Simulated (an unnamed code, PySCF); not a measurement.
Barrier from R1 + R2 to the saddle point P1, each structure at its B3LYP-D3(BJ)/def2-TZVP stationary point, reached from a drawn start; harmonic modes at that level show the others as minima.
R1: H atom, charge 0, multiplicity 2.
R2, H2 (SMILES [H][H]) (charge 0, multiplicity 1):
```xyz
2

H      0.0000     0.0000     0.3720
H      0.0000     0.0000    -0.3720
```
P1, H3, a first-order saddle point (one imaginary mode, 800i cm⁻¹) (charge 0, multiplicity 2):
```json
[
 {"atom": "H", "x (Å)": "0.0000", "y (Å)": "0.0000", "z (Å)": "-0.9336"},
 {"atom": "H", "x (Å)": "0.0000", "y (Å)": "0.0000", "z (Å)": "0.0000"},
 {"atom": "H", "x (Å)": "0.0000", "y (Å)": "0.0000", "z (Å)": "0.9336"}
]
```

P less R. No zero-point or thermal terms; singlets are restricted closed shells; open shells are unrestricted. One arrangement of each flexible species, with no search for the lowest. No counterpoise correction. No path was followed down from the saddle.

Codes used: unnamed code (Gaussian orbitals); PySCF for M06-2X. Each number belongs to the level named beside it.

**Question.** One of these levels gives 70.3 kJ/mol for the barrier height. Name it.
A. HF/aug-cc-pVDZ
B. BHLYP/def2-TZVPPD
C. B97M-V/def2-TZVPPD
D. M06-2X/def2-TZVPPD

**Answer.** A, HF/aug-cc-pVDZ. The others give 18.3 (B97M-V/def2-TZVPPD), 27.1 (BHLYP/def2-TZVPPD), 48.6 (M06-2X/def2-TZVPPD)

The unnamed code is a first-principles code.
